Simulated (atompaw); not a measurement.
# Scattering properties, PAW (atompaw) potential for Ra

atompaw 4.2.0.5 input, output lines left out:

```
Ra 88
LDA-PW scalarrelativistic loggrid 2001 logderivrange -5 5 251
7 7 6 4 0 0
7 0 1
7 1 0
6 2 1
0 0 0
c
c
c
c
c
v
v
c
c
c
c
v
v
c
c
c
v
c
3
3.00 2.40 2.60 1.55
n
n
y
0.9
n
y
0.25
y
1.25
n
custom polynom gramschmidtortho sinc
4 -0.5 vpsmatchnc
2.25
2.45
3.00
3.00
3.00
3.00
3.00
3.00
```

The phase is arctan(r·u′/u) with u = r·R(r), unwrapped; energies in Ry, scanned from -5 to 5 Ry. A pole is an energy at which the radial function vanishes at the test radius. The pseudo phase is shifted by a multiple of π to meet the all-electron one at the reference energy, and phase errors are pseudo minus all-electron; the curves can meet again beyond the range given. Levels narrower than the energy grid can be missing from the lists of poles.

Task: For each channel, where are the poles, and over which energies does the pseudopotential scatter like the atom?

Result:

```
channel  radius (bohr)  reference energy (Ry)  poles, all-electron  poles, pseudo  unbroken range about the reference energy with phases within 0.05 rad  phase error 1 Ry above the reference energy (rad)
      s           3.02                  -0.24          -2.40, 3.42    -2.40, 3.43                                                        the whole range                                             +0.001
      p           3.02                  -0.08                -0.74    -0.74, 3.36                                                              below 1.7                                             -0.001
      d           3.02                  -0.09                 1.47           1.47                                                              below 3.4                                             +0.000
      f           3.02                   0.25           0.68, 4.68           0.68                                                        the whole range                                             +0.000
```

Note: ghost state, extra bound levels that the all-electron valence spectrum of the same l lacks: s at -2996.5 eV. A true bound ghost makes a file unfit for plane-wave use.

Phases in the f channel:

| E (Ry) | all-electron | pseudo |
| --- | --- | --- |
| -5.00 | 1.428 | 1.428 |
| -4.76 | 1.424 | 1.425 |
| -4.52 | 1.421 | 1.421 |
| -4.28 | 1.417 | 1.417 |
| -4.04 | 1.413 | 1.413 |
| -3.80 | 1.408 | 1.409 |
| -3.56 | 1.403 | 1.404 |
| -3.32 | 1.398 | 1.398 |
| -3.08 | 1.392 | 1.392 |
| -2.84 | 1.385 | 1.386 |
| -2.60 | 1.378 | 1.378 |
| -2.36 | 1.369 | 1.370 |
| -2.12 | 1.360 | 1.360 |
| -1.88 | 1.348 | 1.349 |
| -1.64 | 1.335 | 1.335 |
| -1.40 | 1.318 | 1.319 |
| -1.16 | 1.298 | 1.298 |
| -0.92 | 1.270 | 1.271 |
| -0.68 | 1.232 | 1.232 |
| -0.44 | 1.171 | 1.171 |
| -0.20 | 1.056 | 1.057 |
| 0.04 | 0.738 | 0.739 |
| 0.28 | -0.581 | -0.581 |
| 0.52 | -1.405 | -1.405 |
| 0.76 | -1.620 | -1.620 |
| 1.00 | -1.733 | -1.733 |
| 1.24 | -1.825 | -1.825 |
| 1.48 | -1.928 | -1.928 |
| 1.72 | -2.075 | -2.074 |
| 1.96 | -2.336 | -2.329 |
| 2.20 | -2.867 | -2.839 |
| 2.44 | -3.621 | -3.575 |
| 2.68 | -4.096 | -4.060 |
| 2.92 | -4.325 | -4.298 |
| 3.16 | -4.450 | -4.427 |
| 3.40 | -4.528 | -4.507 |
| 3.64 | -4.582 | -4.561 |
| 3.88 | -4.622 | -4.602 |
| 4.12 | -4.654 | -4.633 |
| 4.36 | -4.681 | -4.659 |
| 4.60 | -4.705 | -4.680 |
| 4.84 | -4.726 | -4.699 |

Run time: the atompaw run behind this needed 9.6 s of wall time on one thread (processor not recorded).
